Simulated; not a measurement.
A nudged elastic band was laid between two geometries of ClH3Sn (5 atoms, charge 0, multiplicity 1).

Method: RKS PBE-D4/def2-SVP.

```json
{"movable images": "5", "climbing image": "yes", "spring": "5.0 eV/Å²", "optimiser": "quadratic models (default)", "start path": "through a guess of the saddle point", "force threshold": "0.05 eV/Å", "iteration limit": "60", "end points": "relaxed"}
```

First end point:

```xyz
5
Properties=species:S:1:pos:R:3
Sn -0.126 -0.076 0.110
Cl 1.503 0.906 -1.316
H -0.808 -1.392 -0.768
H -1.282 1.156 0.450
H 0.713 -0.594 1.524
```

Last end point:

```xyz
5
Properties=species:S:1:pos:R:3
Sn -0.785 -0.300 0.984
Cl 0.762 -0.061 -1.507
H 0.205 -1.059 -2.128
H -0.983 1.485 0.847
H 0.801 -0.065 1.804
```

Problem. What changes between the two ends?

Solution. Bonds broken: Sn1–H3. Bonds formed: Cl2–H3.

Problem. What energy profile does the band end with?

Solution. The forces met the threshold. The highest image is number 3 of 0 to 6, 160.8 kJ/mol above the first end and 40.5 kJ/mol above the last; the last end lies 120.3 kJ/mol above the first. A vibrational analysis at the climbing image gives one clearly imaginary mode, 799i cm⁻¹: a first-order saddle point. The orbitals stay closed-shell, which can raise the energy where a bond breaks towards radicals; this wasn't checked here.

| image | path coordinate (Å) | energy (kJ/mol) | Sn1–H3 (Å) | Cl2–H3 (Å) |
| --- | --- | --- | --- | --- |
| 0 | 0.00 | 0.0 | 1.72 | 3.30 |
| 1 | 0.50 | 24.3 | 1.70 | 2.81 |
| 2 | 0.99 | 104.9 | 1.70 | 2.25 |
| 3 | 1.49 | 160.8 | 1.82 | 1.72 |
| 4 | 1.96 | 134.0 | 2.26 | 1.35 |
| 5 | 2.43 | 125.5 | 2.81 | 1.30 |
| 6 | 2.90 | 120.3 | 3.35 | 1.30 |

Problem. What is the geometry of the highest image?

Solution. 
```xyz
5
Properties=species:S:1:pos:R:3:forces:R:3
Sn -0.479 -0.282 0.450 0.00 -0.02 0.00
Cl 1.112 0.276 -1.651 0.00 0.00 -0.01
H -0.090 -0.882 -1.229 0.00 0.01 0.00
H -1.250 1.269 0.698 0.00 0.01 0.00
H 0.707 -0.381 1.732 0.00 0.00 0.01
```

Problem. What are the harmonic wavenumbers there?

Solution. 799i, 252, 391, 519, 556, 750, 1482, 1768, 1794 cm⁻¹.

The band took 7 iterations and about 50 core-seconds.

Time of the run: 46 s on 1 CPU thread of a shared host.
